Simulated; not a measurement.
Someone proposes this structure and relaxes it. [H8NSi2]+ (intended: SMILES [SiH3][NH2+][SiH3]), positions of Si1 and N2 exchanged; pre-relaxed with PBE/def2-TZVP. The geometry shown is the pre-relaxed one.

```xyz
11

Si     0.2986    -0.8315    -0.1667
N      1.5357     0.6492    -0.0035
Si    -1.8896    -0.0074     0.1423
H      2.5077     0.3338    -0.1329
H      1.3631     1.3823    -0.7054
H      1.4879     1.0993     0.9212
H      0.8575    -1.7227     0.8869
H      0.6730    -1.3023    -1.5286
H     -2.1182     1.0222    -0.9118
H     -1.9458     0.5750     1.5137
H     -2.7700    -1.1981    -0.0152
```
Charge +1, spin multiplicity 1.

Level of theory: frozen-core MP2/def2-TZVP, restricted.

After 8 energy evaluations the energy has fallen by 0.48 kcal/mol and it keeps the bonding that the shown geometry already has, SMILES [NH3+][SiH2][SiH3], which is not the intended one. The end point (Cs): minimum.

Final geometry:
```xyz
11

Si     0.3109    -0.8400    -0.1702
N      1.5126     0.6430    -0.0019
Si    -1.8754    -0.0109     0.1402
H      2.4844     0.3469    -0.1279
H      1.3346     1.3717    -0.6976
H      1.4578     1.0889     0.9173
H      0.8598    -1.7186     0.8741
H      0.6781    -1.2994    -1.5185
H     -2.0826     1.0112    -0.9023
H     -1.9091     0.5760     1.4924
H     -2.7713    -1.1689    -0.0056
```

Another start of this set ends 9.68 kcal/mol lower at this level ([SiH3][NH2+][SiH3]; C2). Bonds are judged by distance (1.2 times the sum of covalent radii, 1.32 for bridging hydrogen, 1.5 where pieces are held stiffly; atoms across a flat four-ring of two O, N, S or halogen bridges, and doubly bridged s-block atoms, are not joined).
